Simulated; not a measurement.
Am, configuration [Rn] 5f7 7s2 (the NIST ground configuration). Calculated with a radial shooting solver on a logarithmic mesh with Libxc functionals: scalar-relativistic Kohn-Sham, exchange-only LDA, spin-polarised, spherical densities, finite nucleus; open shells are filled with parallel spins first (spin-orbit coupling, left out, can overturn this in heavy ions); Fermi nuclear charge, rms radius 5.9048 fm.

Unscreened Slater integrals over Kohn-Sham orbitals (cm^-1). They are taken over the spin-up orbitals.

integral    value
F0(5f,5f)  150750
F2(5f,5f)   72953
F4(5f,5f)   47026
F6(5f,5f)   34313
F0(5f,7s)   62634
G3(5f,7s)  3962.9
F0(5f,6p)  125580
F2(5f,6p)   56487
G2(5f,6p)   39765
G4(5f,6p)   28755
F0(5f,6s)  145020
G3(5f,6s)   46900
F0(7s,7s)   49246
F0(7s,6p)   61301
G1(7s,6p)  5686.2
F0(7s,6s)   62581
G0(7s,6s)  2131.9
F0(6p,6p)  113850
F2(6p,6p)   61895
F0(6p,6s)  125290
G1(6p,6s)   76871
F0(6s,6s)  142690

Derived for the open shells (J is the average intra-shell exchange parameter used in DFT+U). 5f: F4/F2 = 0.645, F6/F2 = 0.470, J = (286 F2 + 195 F4 + 250 F6)/6435 = 6000 cm^-1.

Run time: the run behind this needed 2.6 s on one thread (processor not recorded).
